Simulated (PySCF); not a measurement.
**SnAt, PBE: how much the basis matters**

PySCF, UKS reference; doublet, unpaired electrons π ↑; De to Sn + At without counterpoise correction.

| basis | relativity | functions | Re (Å) | ωe (cm⁻¹) | De (eV) | μ (D) |
| --- | --- | --- | --- | --- | --- | --- |
| cc-pVDZ-PP | scalar-relativistic core potentials | 46 | 2.845 | 164 | 2.99 | -1.79 |
| def2-SVP | scalar-relativistic core potentials | 52 | 2.843 | 165 | 2.99 | -1.74 |
| def2-SVPD | scalar-relativistic core potentials | 67 | 2.847 | 163 | 3.00 | -1.82 |

(1) How does each smaller set differ from the one with most functions, def2-SVPD?

A positive dipole means Sn(−)At(+). These are scalar-relativistic numbers at best; spin–orbit coupling would shift them, the dissociation energy most. The state was picked by a PBE0 search and need not be the measured ground state.

Answers

(1) cc-pVDZ-PP: -0.2 pm, +0.6 % in ωe, -0.01 eV in De; def2-SVP: -0.4 pm, +1.2 % in ωe, -0.01 eV in De. All at PBE; the set with most functions is neither the basis-set limit nor always the best.
